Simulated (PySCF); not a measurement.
C3H6FPTe.
Atom-mapped SMILES: `[F:1][C@H:2]1[CH2:3][P@@H:4](=[Te:5])[CH2:6]1` (hydrogens: H7 on C2; H8, H9 on C3; H10 on P4; H11, H12 on C6)

Method: PySCF 2.14.0, PBE0-D3(BJ)/def2-SVP geometry optimisation, gas phase, def2 core potentials past Kr; density fitting, grid level 1; the optimiser is geomeTRIC in internal coordinates, started from a GFN2-xTB structure with every atom displaced at random (about 0.01 Å).

Step 0: E = -22490.6449 eV
```
atom  x, y, z in Å  |  force x, y, z in eV/Å
F1     -2.1587    0.6529   -0.0936   -1.048   0.807  -0.010
C2     -1.1104   -0.1788   -0.0811    1.154   0.229   0.164
C3     -0.0805    0.1343   -1.1670    0.673   0.553   1.177
P4      1.3383   -0.1579    0.0650   -2.575  -0.100  -0.178
Te5     3.1779    1.1397    0.2427    1.003   0.491   0.060
C6     -0.2046    0.0156    1.1438    0.271  -0.507  -0.067
H7     -1.5032   -1.1889   -0.1589    0.013  -0.632  -0.018
H8     -0.0694    1.2036   -1.4199   -0.121   0.063   0.062
H9     -0.1053   -0.4495   -2.0516    0.047  -0.768  -1.241
H10     1.3722   -1.5595    0.0069    0.466  -0.477  -0.009
H11    -0.2723    1.0353    1.5208   -0.006   0.426  -0.008
H12    -0.3444   -0.6751    1.9839    0.123  -0.085   0.069
```

**Question.** Estimate the geometry and energy of step 1. (The exact step hangs on the optimiser's Hessian estimate; all steps are aligned on step 0, rigid shifts and turns removed.)

**Answer.** E = -22490.8119 eV, largest force 0.539 eV/Å
```
atom  x, y, z in Å  |  force x, y, z in eV/Å
F1     -2.2164    0.6504   -0.0983    0.309  -0.250   0.067
C2     -1.1159   -0.1765   -0.0720   -0.272   0.056  -0.110
C3     -0.0931    0.1462   -1.1687    0.209  -0.215  -0.227
P4      1.2818   -0.1508    0.0497   -0.438  -0.276   0.149
Te5     3.2218    1.0793    0.2984    0.168   0.097  -0.053
C6     -0.2096    0.0216    1.1486    0.002   0.109   0.034
H7     -1.4771   -1.2195   -0.1450    0.043   0.111   0.007
H8     -0.1171    1.2185   -1.4057    0.003   0.088  -0.001
H9     -0.0882   -0.4464   -2.1031   -0.084   0.168   0.251
H10     1.4339   -1.5708   -0.0104    0.028   0.141  -0.035
H11    -0.2571    1.0704    1.4867    0.019  -0.048  -0.033
H12    -0.3234   -0.6505    2.0107    0.013   0.020  -0.050
```

The energy changes by -0.1670 eV. The first-order estimate −F·Δx gives -0.3519 eV and the mean of the old and new forces, exact on a quadratic surface, -0.1675 eV. The step makes an angle of 61° with the force vector and moves no atom by more than 0.093 Å.

What follows is the cost of the whole optimisation. Hardware: Arm Neoverse N1, one thread, shared host with 64 logical CPUs at a one-minute load of 60. Cost: 2.1 min, 0.53 GiB resident at most.
